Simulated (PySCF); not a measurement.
Computed data sheet: `CS(=O)(=O)c1cccs1`

Species: C5H6O2S2.
Structure used (GFN2-xTB), in Å, numbered top down from 1:
```
atom  x, y, z in Å
C1    -2.2454    0.8116    0.5430
S2    -1.5365   -0.6071   -0.3356
O3    -2.0095   -0.5934   -1.6902
O4    -1.7371   -1.7911    0.4498
C5     0.2036   -0.2514   -0.3365
C6     1.1938   -0.9631    0.2649
C7     2.4667   -0.3891    0.0559
C8     2.4081    0.7417   -0.6964
S9     0.8017    1.1255   -1.1749
H10   -2.0191    1.7072   -0.0210
H11   -3.3160    0.6605    0.6005
H12   -1.8110    0.8419    1.5338
H13    1.0008   -1.8586    0.8256
H14    3.3789   -0.8007    0.4475
H15    3.2166    1.3741   -1.0052
```

Among its groups: aromatic ring with sulfur and sulfone.

From GFN2-xTB geometry:

| Quantity | Value |
| --- | --- |
| Point group of the GFN2-xTB geometry | C1 |
| Rotational constants A, B, C of the GFN2-xTB geometry | 2.484, 0.922, 0.796 GHz |

PBE0/def2-SVPD ground state and vertical TDDFT (core frozen in the response) (PySCF):

| Quantity | Value |
| --- | --- |
| Dipole moment | 5.04 D |
| HOMO energy | -7.74 eV |
| LUMO energy | -1.53 eV |
| HOMO–LUMO gap | 6.21 eV |
| Lowest singlet excitation | 5.48 eV (226 nm, f = 0.134) |
| Strongest line among the 8 lowest singlet transitions | S1 at 5.48 eV (226 nm, f = 0.134) |
| Lowest triplet excitation (Tamm–Dancoff) | 3.69 eV |
| Static isotropic polarisability | 99.8 au |
| Electronic spatial extent ⟨r²⟩ about the centre of nuclear charge | 1491 bohr² |

Monoisotopic mass from the formula: 161.9809 u.

The 8 singlets span 5.48 to 7.02 eV, and their oscillator strengths add up to 0.26. No computed singlet falls in the visible range (750 to 380 nm, 1.65 to 3.26 eV); S1 lies 2.22 eV above its blue end. S1 lies 0.73 eV below the HOMO–LUMO gap; its leading configuration is HOMO→LUMO, weight 0.82. With B = h/(8π²I), that is 505.379 GHz u Å² over I, the principal moments of inertia are 203.5, 548.0 and 635.0 u Å² (most abundant isotopes). The largest Löwdin shares of the LUMO are 0.20 on S9, 0.20 on C8, 0.19 on C5 and 0.15 on C6. The largest Löwdin shares of the HOMO are 0.27 on C5, 0.26 on C8, 0.17 on C7 and 0.10 on C6.

Geometry: GFN2-xTB, one conformer, isolated molecule.

For the TDDFT job (PBE0/def2-SVPD), hardware: one thread, Arm Neoverse V1, no GPU, shared host. Cost: 67 s.
